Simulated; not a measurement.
The gradient vanishes at this geometry of OsH5 (point group Cs).

```xyz
6

Os    -0.3157    -0.1741     0.2586
H      0.5429    -0.1650     1.6773
H      1.1206     0.4554     0.1414
H      0.0599     0.7736    -0.9387
H     -1.6205     0.4814    -0.5277
H      0.2127    -1.3713    -0.6111
```
Charge 0, spin multiplicity 2.

Q: Minimum or saddle, according to PBE0/def2-TZVP with def2 ECPs, unrestricted as run?

A: Minimum. Modes (cm⁻¹): 221, 434, 506, 548, 812, 885, 974, 1922, 2097, 2328, 2352, 2357. No other multiplicity that converged ends lower. At this point <S²> = 0.76. Spin–orbit coupling is left out, which matters for heavy atoms.
